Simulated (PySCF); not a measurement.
C2H9AlFNO2 (SMILES CNC.[OH][Al]([OH])[F]), singlet, geometry from GFN2-xTB (such geometries of metal compounds can be far from the true shape), with bond 6-5 at 1.4 times its length. Base run: CASSCF(6,5)/STO-3G run with PySCF.

Here is a job for PySCF.
```python
from pyscf import gto, scf, mcscf
import numpy

mol = gto.M(
    atom='''
Al    0.555126   -0.200478   -0.648643
F     1.767735    0.409220    0.328381
O     0.422142   -1.850094   -0.757466
H     0.759593   -2.718466   -0.897186
O     0.030700    0.756047   -1.897962
H     0.205946    1.518923   -2.959441
C    -1.209940    1.534285    0.895434
N    -1.009059    0.119853    0.620206
C    -0.882300   -0.647071    1.850035
H    -2.075763    1.703721    1.543906
H    -0.314409    1.921539    1.378142
H    -1.345101    2.065926   -0.042616
H    -1.812275   -0.227702    0.101690
H    -1.744238   -0.503497    2.509826
H     0.023500   -0.328187    2.362664
H    -0.779320   -1.700924    1.605828
''',
    basis='sto-3g',
    charge=0,
    spin=0,
    verbose=3,
)

mf = scf.RHF(mol)
mf.kernel()
mc = mcscf.CASSCF(mf, 5, 6)
mc.fix_spin_(ss=0.0)
mc.kernel()
occ = numpy.linalg.eigvalsh(mc.fcisolver.make_rdm1(mc.ci, mc.ncas, mc.nelecas))[::-1]
ss = mc.fcisolver.spin_square(mc.ci, mc.ncas, mc.nelecas)[0]
print('natural occupations', occ.round(4), ' <S^2>', round(ss, 4))
```

Each row names what was changed in the base input (with any setting that the change needs).

| change | ΔE vs base (mEh) | natural occupations | <S^2> of the state |
|---|---|---|---|
| base | 0.000 | 2.00 1.99 1.91 0.09 0.01 | 0.00 |
| active space = 6 electrons, 6 orbitals | -4.170 | 1.99 1.99 1.91 0.09 0.01 0.00 | 0.00 |
| conv_tol = 1e-5 | 0.009 | 2.00 1.99 1.91 0.09 0.01 | 0.00 |
| correction = SC-NEVPT2 | -228.6 | 2.00 1.99 1.91 0.09 0.01 | 0.00 |
| state_average = 2 states | 3.025 | - | - |
| active space = 8 electrons, 7 orbitals | -6.227 | 2.00 1.99 1.99 1.91 0.09 0.01 0.00 | 0.00 |
| start = MP2 natural orbitals | 0.000 | 2.00 1.99 1.91 0.09 0.01 | 0.00 |
| orbitals = fixed (CASCI); correction = SC-NEVPT2 | -209.5 | 2.00 2.00 2.00 0.00 0.00 | 0.00 |
| orbitals = fixed (CASCI) | 58.719 | 2.00 2.00 2.00 0.00 0.00 | 0.00 |
| active space = 2 electrons, 4 orbitals | 13.938 | 1.91 0.09 0.00 0.00 | 0.00 |
| solver = newton | -1.537 | 2.00 1.98 1.91 0.09 0.02 | 0.00 |

Active orbitals are taken around the Fermi level unless the row says otherwise; CASSCF can end in different local minima, and two programs can end on different orbitals. State-averaged rows give the lowest state.
